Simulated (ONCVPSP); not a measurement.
Pseudopotential generation for Fr: ONCV, PBEsol, scalar-relativistic.

| Property | Result |
| --- | --- |
| Element | Fr (Z = 87) |
| Generator | ONCVPSP 4.0.1 |
| Type | optimised norm-conserving Vanderbilt (ONCV) |
| Functional | PBEsol |
| Relativity | scalar-relativistic |
| Frozen core | [Xe] 4f14 5d10 |
| Valence charge | 9 |
| Reference configuration | 6s2 6p6 7s1 |
| Partial waves | 6s+7s: rc 3.15 bohr, ncon 4, nbas 8, qcut 4.5 1/bohr, 2 projectors; 6p: rc 3.50 bohr, ncon 5, nbas 8, qcut 3.8 1/bohr, 3 projectors, debl 0.9 Ha; d scattering state at 0.42 Ha: rc 2.75 bohr, ncon 4, nbas 7, qcut 3.2 1/bohr, local |
| Local potential | the d channel |
| Core correction | Teter function fitted to the true core (icmod 2), fcfact 0.55 |

All-electron outer shells of the reference configuration (PBEsol, scalar-relativistic, ld1.x):

```csv
shell,level (eV),outermost node (bohr),outermost maximum (bohr)
6s,-28.53,0.88,1.58
6p,-12.24,1.01,1.93
7s,-2.17,2.12,4.58
```

(1) Estimate the cutoffs (Ha) at which the residual kinetic energy of the hardest occupied pseudo-wave falls to 1 and 0.1 mHa per electron.

(2) Does the potential have ghost states?

(3) Tests: 6s2 6p6 7s0; 6s2 6p6 7s0.5; 6s2 6p6 7s0 7p1; 6s1 6p6 7s1. Which has the largest error in its energy relative to the reference configuration, and how large is it?

Results:

(1) 5.4 Ha and 6.9 Ha.

(2) No bound ghost flagged; no localised positive-energy state flagged.

(3) 6s1 6p6 7s1, with -191 meV (all-electron minus pseudo) on +33.39 eV.

Cost: the ONCVPSP run behind this took 4.5 s of wall time on one thread (processor not recorded).
